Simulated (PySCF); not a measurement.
HSE06 on Po⁻ (polonium, charge -1), [Xe] 4f14 5d10 6s2 6p5, 2P determinant. All numbers are calculated (PySCF 2.14, a scalar-relativistic core potential, in aug-cc-pwCVDZ-PP with ECP60MDF).

```
cycle= 1 E= -237.860144646774  delta_E= -0.00622  |g|= 0.0151  |ddm|= 0.525
cycle= 2 E= -237.860132713928  delta_E= 1.19e-05  |g|= 0.0189  |ddm|= 0.0816
cycle= 3 E= -237.860324915199  delta_E= -0.000192  |g|= 0.000786  |ddm|= 0.043
cycle= 4 E= -237.860326018609  delta_E= -1.1e-06  |g|= 0.000387  |ddm|= 0.00501
cycle= 5 E= -237.860326228769  delta_E= -2.1e-07  |g|= 7.63e-05  |ddm|= 0.00187
cycle= 6 E= -237.860326242296  delta_E= -1.35e-08  |g|= 8.86e-06  |ddm|= 0.000574
cycle= 7 E= -237.860326242412  delta_E= -1.16e-10  |g|= 3.34e-07  |ddm|= 5.8e-05
converged SCF energy = -237.860326242412  <S^2> = 0.75203834  2S+1 = 2.0020373
```

Highest occupied orbital energy: 0.327 eV; ⟨L²⟩ = 2.02; populations by l: s 4.00, p 11.00, d 10.00, f 0.00.

**Question.** Can this result be used?

**Answer.** With care. Self-consistency was reached. Energies and moments cover only the electrons outside the core potential. Spin-orbit coupling, absent here, splits the open shell strongly. At HSE06 the highest occupied level has a positive energy, so only the finite basis holds that electron; in a semilocal or global hybrid functional this comes from self-interaction and does not mean that the real anion is unbound.
